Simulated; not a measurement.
Reactions of BH$_{4}$SbTe (`[BH2][SbH][TeH]`).

Calculated with an electronic-structure code (gas phase, PBE0-D4/def2-TZVP geometries, no zero-point term in ΔE). CCSD(T)/CBS is the MP2 limit (def2-TZVPP, def2-QZVPP) plus CCSD(T) − MP2 in def2-TZVPP, frozen cores. This one scheme is used for every species. Functionals use def2-TZVPP. B3LYP here is the variant with VWN-RPA as its local correlation; programs differ in this. Elements past krypton have def2 core potentials. For Sb, Te outer-core shells are correlated without core-valence functions, which leaves a few kJ/mol of doubt a bond. One conformer a species, not always the lowest.

```json
{"reaction": "`[BH2][SbH][TeH]` + `CN[SiH2]N` → `BN[SiH2]NC` + `[SbH2][TeH]`", "B2PLYP (kJ/mol)": "-132", "B3LYP-D4 (kJ/mol)": "-135", "CCSD/CBS(def2) (kJ/mol)": "-123", "CCSD(T)/CBS(def2) (kJ/mol)": "-123"}
{"reaction": "`[BH2][SbH][TeH]` + `CC(N)F` → `BNC(C)F` + `[SbH2][TeH]`", "B2PLYP (kJ/mol)": "-130", "B3LYP-D4 (kJ/mol)": "-132", "CCSD/CBS(def2) (kJ/mol)": "-122", "CCSD(T)/CBS(def2) (kJ/mol)": "-121"}
{"reaction": "`[BH2][SbH][TeH]` + `OC(F)Cl` → `BOC(F)Cl` + `[SbH2][TeH]`", "B2PLYP (kJ/mol)": "-116", "B3LYP-D4 (kJ/mol)": "-117", "CCSD/CBS(def2) (kJ/mol)": "-109", "CCSD(T)/CBS(def2) (kJ/mol)": "-107"}
{"reaction": "`[BH2][SbH][TeH]` + trichlorosilane → `B[Si](Cl)(Cl)Cl` + `[SbH2][TeH]`", "B2PLYP (kJ/mol)": "31", "B3LYP-D4 (kJ/mol)": "24", "CCSD/CBS(def2) (kJ/mol)": "34", "CCSD(T)/CBS(def2) (kJ/mol)": "36"}
{"reaction": "`[BH2][SbH][TeH]` + `C=CN[SiH3]` → `BN([SiH3])C=C` + `[SbH2][TeH]`", "B2PLYP (kJ/mol)": "-122", "B3LYP-D4 (kJ/mol)": "-124", "CCSD/CBS(def2) (kJ/mol)": "-118", "CCSD(T)/CBS(def2) (kJ/mol)": "-119"}
{"reaction": "`[BH2][SbH][TeH]` + `C=C=CN` → `BNC=C=C` + `[SbH2][TeH]`", "B2PLYP (kJ/mol)": "-146", "B3LYP-D4 (kJ/mol)": "-147", "CCSD/CBS(def2) (kJ/mol)": "-137", "CCSD(T)/CBS(def2) (kJ/mol)": "-137"}
```

Largest T1 diagnostic: 0.014, for `BNC=C=C`.

Wall-clock times of runs on species here (5 to 14 atoms): PBE0-D4/def2-TZVPP single point (14 runs), 1.4 to 4 s each on 2 to 4 threads, plus one NVIDIA H100 GPU for one of the runs; PBE0-D4/def2-TZVP vibrational analysis (13 runs), 30 s to 3.3 min each on 2 to 4 threads, plus one NVIDIA H100 GPU for 2 of the runs. They ran on various AMD EPYC, Arm Neoverse and Intel Xeon processors. The hosts and some GPUs were shared with other jobs. The program was a development build.
